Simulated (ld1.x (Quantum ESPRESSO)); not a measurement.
How hard is this cobalt PAW potential?

```
Element                 : Co
Generator               : ld1.x (Quantum ESPRESSO) 7.5
Type                    : PAW
Functional              : LDA (PZ)
Relativity              : scalar-relativistic
Frozen core             : [Ne] 3s2
Valence charge          : 15
Reference configuration : 3p6 3d7 4s2 4p0
Partial waves           : 4s (bound): rcut 2.55, rcutus 2.75 bohr; 4s channel at 0.15 Ry: rcut 2.55, rcutus 2.75 bohr; 3p (bound): rcut 1.45, rcutus 1.70 bohr; 4p (bound, empty): rcut 1.45, rcutus 1.70 bohr; 3d (bound): rcut 1.05, rcutus 1.15 bohr; 3d channel at 0.2 Ry: rcut 1.05, rcutus 1.15 bohr
Local potential         : all-electron potential smoothed inside 2.05 bohr (lloc = -2)
Core correction         : Bessel-smoothed model core inside 0.80 bohr
Augmentation charge     : BESSEL, radius 1.00 bohr
```

The pseudo-atom Hamiltonian at the reference potential is diagonalised in spherical Bessel functions j_l(qr) that vanish at 20 bohr, with q² up to the cutoff. All-electron valence levels (Ry): 4s -0.4175, 3p -4.8151, 4p -0.1022, 3d -0.6217.

Task: How do the lowest levels (Ry) of each channel move with the cutoff, and are there ghosts?

Result:

| cutoff (Ry) | s #1 | s #2 | p #1 | p #2 | p #3 | d #1 | d #2 | f #1 | Σ f·Δε (mRy) |
| --- | --- | --- | --- | --- | --- | --- | --- | --- | --- |
| 8 | -0.4175 | 0.0070 | -4.2891 | -0.0357 | 0.0650 | 0.0620 | 0.1395 | 0.1135 | 7942.3 |
| 15 | -0.4175 | 0.0070 | -4.7567 | -0.0510 | 0.0600 | 0.0612 | 0.1354 | 0.1135 | 5131.1 |
| 25 | -0.4175 | 0.0070 | -4.8122 | -0.0605 | 0.0574 | 0.0569 | 0.1149 | 0.1135 | 4767.7 |
| 40 | -0.4175 | 0.0070 | -4.8146 | -0.0927 | 0.0506 | -0.3050 | 0.0655 | 0.1135 | 2219.8 |
| 60 | -0.4175 | 0.0070 | -4.8150 | -0.1014 | 0.0491 | -0.5894 | 0.0645 | 0.1135 | 226.8 |
| 90 | -0.4175 | 0.0070 | -4.8151 | -0.1021 | 0.0490 | -0.6206 | 0.0644 | 0.1135 | 8.0 |
| 120 | -0.4175 | 0.0070 | -4.8151 | -0.1022 | 0.0490 | -0.6213 | 0.0644 | 0.1135 | 3.6 |
| 180 | -0.4175 | 0.0070 | -4.8151 | -0.1022 | 0.0490 | -0.6217 | 0.0644 | 0.1135 | 0.6 |
| 400 | -0.4175 | 0.0070 | -4.8151 | -0.1022 | 0.0490 | -0.6218 | 0.0644 | 0.1135 | 0.0 |

Result: no extra level below or beside the all-electron valence levels (s, p, d, f tested); 10 mRy is reached at 90 Ry and 1 mRy at 140 Ry.

Test run stopped at test 7 of 9 (negative rho), 2 before it not solved.

Timing: the calculation behind this took 3.7 s of wall time on one thread (processor not recorded).
